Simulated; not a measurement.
Hf3+, configuration [Xe] 4f14 5d1. Calculated with a radial shooting solver on a logarithmic mesh with Libxc functionals: Dirac Kohn-Sham, exchange-only PBE, spin-unpolarised, spherical densities, point nucleus; open shells fill j = l - 1/2 first.

Normalised radial functions P(r) = r R(r) (large component), r in bohr:

r           5p3/2    5d3/2    5d5/2
0.002687   0.0058   0.0001   0.0000
0.003612   0.0099   0.0002   0.0001
0.004895   0.0169   0.0004   0.0002
0.006581   0.0282   0.0008   0.0006
0.00892    0.0464   0.0018   0.0013
0.01199    0.0732   0.0038   0.0029
0.01625    0.1119   0.0080   0.0065
0.02185    0.1593   0.0161   0.0136
0.02961    0.2089   0.0320   0.0280
0.03982    0.2372   0.0591   0.0531
0.05396    0.2095   0.1026   0.0945
0.07255    0.0927   0.1576   0.1484
0.09832   -0.1133   0.2081   0.2005
0.1322    -0.3019   0.2109   0.2093
0.1792    -0.3022   0.1165   0.1249
0.2409    -0.0134  -0.0754  -0.0587
0.3264     0.3909  -0.2788  -0.2634
0.4389     0.4794  -0.3211  -0.3201
0.5948     0.0491  -0.1128  -0.1326
0.7997    -0.5869   0.2513   0.2183
1.084     -0.9730   0.6012   0.5702
1.457     -0.8919   0.7668   0.7511
1.975     -0.5311   0.7121   0.7157
2.655     -0.2101   0.5042   0.5197
3.598     -0.0477   0.2524   0.2676
4.838     -0.0057   0.0817   0.0894
6.557     -0.0002   0.0136   0.0155
8.815     0.0000   0.0010   0.0013

5p3/2: eigenvalue -58.849 eV, 3 radial nodes at r = 0.0841, 0.243, 0.609 bohr, <r> = 1.36 bohr, 90 % of the charge inside 1.99 bohr. 5d3/2: eigenvalue -26.526 eV, 2 radial nodes at r = 0.217, 0.657 bohr, <r> = 1.95 bohr, 90 % of the charge inside 2.99 bohr. 5d5/2 (empty): eigenvalue -25.862 eV, 2 radial nodes at r = 0.222, 0.671 bohr, <r> = 2.00 bohr, 90 % of the charge inside 3.07 bohr.

The run behind this took 0.2 s of wall time on one thread of Arm Neoverse V2. The host was shared with other jobs, which can slow a run.
